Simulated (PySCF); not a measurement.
CBr₂, SMILES Br[C]Br (connectivity only; charge and spin as stated), neutral, multiplicity 1. Atoms are numbered in the order given.

```xyz
3

C      0.0000     0.0000     0.9975
Br     0.0000    -1.5598    -0.0855
Br     0.0000     1.5598    -0.0855
```

Geometry optimised at B3LYP-D3(BJ)/def2-TZVP.

All values below come from ωB97X/def2-TZVPD (PySCF).

Mulliken values depend strongly on the basis, most of all with diffuse functions as here. ESP charges are fitted to the potential on shells at 1.4 to 2.0 van der Waals radii. Atomic charges (e):

| atom | Mulliken | IAO | ESP fit | meta-Löwdin |
|---|---|---|---|---|
| C1 | -0.01 | -0.26 | -0.18 | (withheld) |
| Br2 | 0.00 | 0.13 | 0.09 | (withheld) |
| Br3 | 0.00 | 0.13 | 0.09 | (withheld) |

Complete the blanks. (Estimate from the structure and the level; the computed values follow.)


- C1, meta-Löwdin: -0.17
- Br2, meta-Löwdin: 0.09
- Br3, meta-Löwdin: 0.09
